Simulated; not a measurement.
Values are calculated unless marked as measured or tabulated.
Ho4+, 63 electrons, occupied as [Xe] 4f9.

Code: a radial shooting solver on a logarithmic mesh with Libxc functionals. Model: non-relativistic Kohn-Sham, r2SCAN, spin-unpolarised, spherical densities, point nucleus; meta-GGA in the generalised Kohn-Sham scheme; relativity is left out, which matters for an element this heavy.

Energy parts (hartree):
part                       energy
total                 -12065.5201
kinetic                12062.1392
electron-nucleus      -28558.2458
Hartree                 4688.0289
exchange-correlation    -257.4423

Orbitals (lengths in bohr, moments of r in powers of bohr):
orbital  occ.  eigenvalue (hartree)      <r^2>      <r^4>      <r>
1s          2             -1908.266  0.0006849  1.184e-06  0.02263
2s          2             -309.2577    0.01083  0.0001976  0.09609
2p          6             -294.8626   0.008045  0.0001256  0.08146
3s          2             -70.53129    0.06919   0.007167   0.2464
3p          6             -64.04484    0.06459   0.006519   0.2363
3d         10             -51.98987    0.05123   0.004628   0.2091
4s          2             -15.38571     0.3449     0.1724   0.5533
4p          6             -12.76672     0.3622     0.1954   0.5648
4d         10              -8.07763     0.4068     0.2673   0.5928
4f          9              -2.24299     0.6459     0.9661   0.7177
5s          2              -3.31276      1.926      5.351    1.312
5p          6              -2.55973      2.314      7.893    1.435

The highest occupied level is 4f at -61.035 eV. Summed over all electrons, <r^2> = 31.59 bohr^2, which gives a Langevin (diamagnetic) susceptibility term of -25 x 10^-6 cm^3/mol.

Run time: the run behind this took 0.11 s of wall time on one thread (processor not recorded).
